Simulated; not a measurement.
Species: Es II. Configuration: [Rn] 5f11.25 7s0.75 (fractional occupations, a model configuration).

All-electron calculation, Dirac Kohn-Sham, PBE, spin-unpolarised, spherical densities, finite nucleus; open shells fill j = l - 1/2 first; Fermi nuclear charge, rms radius 5.85 fm (estimated from 0.836 A^(1/3) + 0.57 fm). Program: a radial shooting solver on a logarithmic mesh with Libxc functionals.

Energy parts (hartree):
total: -33969.4317
kinetic: 43412.2458
electron-nucleus: -89356.0386
Hartree: 12524.3139
exchange-correlation: -549.9528

Orbitals (lengths in bohr, moments of r in powers of bohr; <r^-3> diverges for s and p1/2; r(max) is where P^2 peaks):
orbital  occ.  eigenvalue (hartree)   <1/r>      <r>    r(max)  <r^-3>  small-component weight
1s1/2       2             -5093.155   140.5  0.01220  0.007067       -                1.51e-01
2s1/2       2             -978.8962   36.18  0.05032   0.04325       -                3.62e-02
2p1/2       2             -947.7747   36.24  0.04025   0.03013       -                3.65e-02
2p3/2       4             -743.8531   24.82  0.05148   0.04002   46290                2.98e-02
3s1/2       2             -252.8574   13.04   0.1315    0.1226       -                1.26e-02
3p1/2       2             -238.3099   12.97   0.1229    0.1129       -                1.26e-02
3p3/2       4             -190.4276   9.941   0.1430    0.1323   11860                1.06e-02
3d3/2       4             -167.4483   9.845   0.1227    0.1011    2127                1.05e-02
3d5/2       6             -158.1757   9.284   0.1285    0.1062    1562                1.00e-02
4s1/2       2             -67.17292   5.598   0.2839    0.2720       -                4.70e-03
4p1/2       2             -60.40005   5.493   0.2809    0.2671       -                4.60e-03
4p3/2       4             -47.46236   4.456   0.3193    0.3039    3260                3.84e-03
4d3/2       4             -36.73662   4.282   0.3132    0.2906   557.5                3.63e-03
4d5/2       6             -34.42646   4.084   0.3243    0.3008   397.4                3.45e-03
4f5/2       6             -20.29396   3.843   0.3076    0.2516   102.5                3.11e-03
4f7/2       8             -19.65652   3.769   0.3129    0.2559   94.94                3.04e-03
5s1/2       2             -15.46832   2.535   0.5788    0.5545       -                1.62e-03
5p1/2       2             -12.68383   2.425   0.5965    0.5660       -                1.51e-03
5p3/2       4              -9.36782   2.028   0.6777    0.6397   830.3                1.23e-03
5d3/2       4              -5.28530   1.808   0.7432    0.6786   121.1                1.01e-03
5d5/2       6              -4.79404   1.728   0.7712    0.7018   84.63                9.51e-04
5f5/2       6              -0.39207   1.182    1.149    0.8414   11.01                4.83e-04
5f7/2    5.25              -0.32767   1.138    1.202    0.8598   9.733                4.53e-04
6s1/2       2              -2.31521   1.048    1.285     1.168       -                3.85e-04
6p1/2       2              -1.49771  0.9254    1.437     1.268       -                3.04e-04
6p3/2       4              -0.99974  0.7480    1.724     1.490   113.8                2.08e-04
6d3/2       0              -0.22826  0.4278    3.025     2.207   5.330                6.32e-05
6d5/2       0              -0.20814  0.3952    3.258     2.381   3.298                5.31e-05
7s1/2    0.75              -0.33392  0.3474    3.599     3.107       -                4.43e-05
7p1/2       0              -0.21040  0.2726    4.534     3.883       -                2.66e-05
7p3/2       0              -0.17311  0.2332    5.275     4.614   9.241                2.05e-05

The highest occupied level is 5f7/2 at -8.916 eV. The density falls to 0.001 e/bohr^3 at r = 4.27 bohr. Summed over all electrons, <r^2> = 66.50 bohr^2, which gives a Langevin (diamagnetic) susceptibility term of -52.7 x 10^-6 cm^3/mol. The electron density at the nucleus is 1.12e+07 e/bohr^3.

The run behind this needed 0.42 s (wall time) on one thread (processor not recorded).
